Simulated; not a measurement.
The numbers below are computed, except where a source is named.
Md+, 100 electrons, occupied as [Rn] 5f12 7s2 (not the ground configuration).

Code: a radial shooting solver on a logarithmic mesh with Libxc functionals. Model: scalar-relativistic Kohn-Sham, PBE, spin-polarised, spherical densities, point nucleus; open shells are filled with parallel spins first (spin-orbit coupling, left out, can overturn this in heavy ions).

Energy parts (Ry):
| part | energy |
|---|---|
| total | -71307.1920 |
| kinetic | 88187.8736 |
| electron-nucleus | -184446.1374 |
| Hartree | 26072.9731 |
| exchange-correlation | -1121.9013 |

Orbitals (lengths in bohr, moments of r in powers of bohr; r(90%) holds 90 % of the orbital's charge):
| orbital | occ. | eigenvalue (Ry) | <r^2> | r(90%) | <r> |
|---|---|---|---|---|---|
| 1s down | 1 | -10782.73 | 0.0001975 | 0.0221 | 0.01176 |
| 1s up | 1 | -10782.73 | 0.0001975 | 0.0221 | 0.01176 |
| 2s up | 1 | -2092.826 | 0.002916 | 0.0776 | 0.04938 |
| 2s down | 1 | -2092.825 | 0.002916 | 0.0776 | 0.04938 |
| 2p up | 3 | -1669.040 | 0.002774 | 0.0779 | 0.04751 |
| 2p down | 3 | -1669.039 | 0.002774 | 0.0779 | 0.04751 |
| 3s up | 1 | -544.2162 | 0.01876 | 0.188 | 0.1278 |
| 3s down | 1 | -544.1937 | 0.01875 | 0.188 | 0.1278 |
| 3p up | 3 | -429.2123 | 0.02106 | 0.202 | 0.1346 |
| 3p down | 3 | -429.1881 | 0.02106 | 0.202 | 0.1346 |
| 3d up | 5 | -344.7035 | 0.01770 | 0.190 | 0.1231 |
| 3d down | 5 | -344.6843 | 0.01770 | 0.190 | 0.1231 |
| 4s up | 1 | -146.5141 | 0.08491 | 0.392 | 0.2743 |
| 4s down | 1 | -146.4998 | 0.08491 | 0.392 | 0.2743 |
| 4p up | 3 | -109.1663 | 0.1023 | 0.433 | 0.3003 |
| 4p down | 3 | -109.1547 | 0.1023 | 0.433 | 0.3003 |
| 4d up | 5 | -76.96146 | 0.1106 | 0.457 | 0.3102 |
| 4d down | 5 | -76.94831 | 0.1105 | 0.457 | 0.3102 |
| 4f up | 7 | -44.60677 | 0.1041 | 0.459 | 0.2995 |
| 4f down | 7 | -44.58543 | 0.1040 | 0.459 | 0.2995 |
| 5s up | 1 | -34.54191 | 0.3446 | 0.782 | 0.5552 |
| 5s down | 1 | -34.47649 | 0.3441 | 0.781 | 0.5549 |
| 5p up | 3 | -22.55386 | 0.4481 | 0.897 | 0.6319 |
| 5p down | 3 | -22.47085 | 0.4475 | 0.896 | 0.6315 |
| 5d up | 5 | -11.47157 | 0.6019 | 1.06 | 0.7282 |
| 5d down | 5 | -11.37718 | 0.6014 | 1.06 | 0.7278 |
| 6s up | 1 | -5.51759 | 1.644 | 1.72 | 1.213 |
| 6s down | 1 | -5.43964 | 1.654 | 1.73 | 1.216 |
| 6p up | 3 | -2.72066 | 2.675 | 2.23 | 1.540 |
| 6p down | 3 | -2.66818 | 2.707 | 2.25 | 1.549 |
| 5f up | 7 | -1.39618 | 1.311 | 1.65 | 1.038 |
| 5f down | 5 | -1.30720 | 1.339 | 1.67 | 1.046 |
| 7s up | 1 | -0.82673 | 11.81 | 4.69 | 3.244 |
| 7s down | 1 | -0.81880 | 11.96 | 4.72 | 3.265 |

The highest occupied level is 7s down at -11.140 eV. Summed over all electrons, <r^2> = 72.18 bohr^2, which gives a Langevin (diamagnetic) susceptibility term of -57.2 x 10^-6 cm^3/mol. The density falls to 0.001 e/bohr^3 at r = 4.62 bohr. Spin moment in Bohr magnetons: 2.

Timing: the calculation behind this took 0.44 s of wall time on one thread (processor not recorded).
